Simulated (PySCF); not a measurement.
Gas-phase reaction: 3 GaH + 3 C4H6 (cyclic) = 3 GaH3 + 2 C6H6

Computed with PySCF (xtb for GFN2) and rigid-rotor harmonic-oscillator thermochemistry at 1 bar. † marks an energy on the PBE0/def2-TZVP geometry and frequencies; other levels use their own. CCSD(T) freezes the core. 6-31G* has spherical d functions here. All species are closed-shell singlets. B3LYP is the form with VWN-RPA correlation. Ga: all electrons, no relativistic terms. GaH, GaH3: computed as isolated molecules; such fragments, hydroxides, amides, oligomers or adducts are transient or little studied in the gas. CCSD(T) isn't extrapolated to the basis-set limit.

```csv
level,"ΔH°(298 K), kJ"
B3LYP/6-31G*,…
B3LYP/def2-TZVP†,-535
BLYP/def2-TZVP†,…
CCSD(T)/def2-SVP†,-551
GFN2-xTB,-266
HF/6-31G*,-546
PBE/def2-SVP,…
PBE/def2-TZVP†,…
ωB97M-V/def2-TZVP†,-535
```

**Question.** Some entries are withheld; supply them.

**Answer.** 
- B3LYP/6-31G*, ΔH°(298 K), kJ: -489
- BLYP/def2-TZVP†, ΔH°(298 K), kJ: -516
- PBE/def2-SVP, ΔH°(298 K), kJ: -533
- PBE/def2-TZVP†, ΔH°(298 K), kJ: -528
